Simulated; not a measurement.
Reaction (redistribution): `B[Se]CF` + `C[SiH2][GeH2][SH]` → `B[Se][SiH2]C` + `F[CH2][GeH2][SH]`

Gas-phase electronic energies from the program, PBE0-D4/def2-TZVP geometries. CCSD(T)/CBS is the MP2 limit (def2-TZVPP, def2-QZVPP) plus CCSD(T) − MP2 in def2-TZVPP, frozen cores. For Ge, Se outer-core shells are correlated without core-valence functions, which leaves a few kJ/mol of doubt a bond. Scalar relativity is left out up to krypton. One conformer a species, not always the lowest.

`B[Se]CF`:

Cartesian coordinates in Å:
```
B -0.966 1.354 -0.088
Se -1.159 -0.529 -0.051
C 0.719 -1.074 0.016
F 1.099 -1.363 1.296
H -1.969 1.995 -0.123
H 0.122 1.840 -0.090
H 0.830 -1.971 -0.595
H 1.324 -0.252 -0.366
```

`C[SiH2][GeH2][SH]`:

Z-matrix (Å, degrees):
```
C
Si 1 1.871
H 1 1.092 2 110.7
H 1 1.092 2 110.9 3 -120.3
H 1 1.092 2 110.1 3 119.5
Ge 2 2.381 1 109.7 3 -64.7
H 2 1.490 1 110.9 3 177.5
H 2 1.490 1 111.4 3 57.2
S 6 2.240 2 107.7 1 -56.7
H 6 1.539 2 113.1 1 56.6
H 6 1.542 2 114.2 1 -178.6
H 9 1.343 6 94.5 2 -55.9
```

`B[Se][SiH2]C`:

```xyz
11

B    -0.313    1.331   -1.864
Se    0.031    2.006   -0.114
Si   -0.472    0.084    1.048
C     0.780   -1.251    0.701
H    -0.689    0.211   -2.028
H    -0.137    2.078   -2.776
H    -0.467    0.467    2.484
H    -1.840   -0.346    0.662
H     0.791   -1.497   -0.363
H     1.782   -0.925    0.989
H     0.535   -2.157    1.262
```

`F[CH2][GeH2][SH]`:

Cartesian coordinates in Å:
```
F 1.107 1.499 -0.444
C 0.448 0.940 0.639
Ge -0.155 -0.880 0.165
S -1.552 -0.741 -1.555
H -0.409 1.572 0.887
H 1.136 0.919 1.489
H -0.962 -1.497 1.317
H 1.062 -1.752 -0.185
H -0.676 -0.059 -2.313
```

```json
{"species": "`B[Se]CF`", "SCS-MP2/def2-QZVPP energy (Eh)": "-2565.36659"}
{"species": "`C[SiH2][GeH2][SH]`", "SCS-MP2/def2-QZVPP energy (Eh)": "-2805.51227"}
{"species": "`B[Se][SiH2]C`", "SCS-MP2/def2-QZVPP energy (Eh)": "-2756.51806"}
{"species": "`F[CH2][GeH2][SH]`", "SCS-MP2/def2-QZVPP energy (Eh)": "-2614.38452"}
```

Problem. Work out ΔE.

Solution. ΔE = (-2756.51806) + (-2614.38452) − (-2565.36659) − (-2805.51227) = -0.02372 Eh = -0.65 eV. CCSD(T)/CBS gives -0.60 eV.

Largest T1 diagnostic among the species: 0.013.

From PBE to PBE0 (25 % exact exchange), in def2-TZVPP and without D4, ΔE moves by −0.07 eV. In def2-TZVPP, CCSD(T) changes the Hartree–Fock value by +0.11 eV (the triples alone add +0.02 eV) and MP2 changes it by +0.05 eV.

Wall-clock times of runs on species here (8 to 12 atoms): PBE0-D4/def2-TZVPP single point (4 runs), 2.1 to 5.5 s each on 2 to 4 threads; MP2/def2-QZVPP single point (4 runs), 14 to 37 s each on 2 to 4 threads; PBE0-D4/def2-TZVP relaxation (4 runs), 24 to 87 s each on 2 to 4 threads; PBE0-D4/def2-TZVP vibrational analysis, 2.4 min on 2 threads; CCSD(T)/def2-TZVPP single point (4 runs), 87 s to 5.3 min each on 2 to 4 threads. They ran on Arm Neoverse V1 or Arm Neoverse V2. The hosts were shared, so the times are rough. The program was a development build.
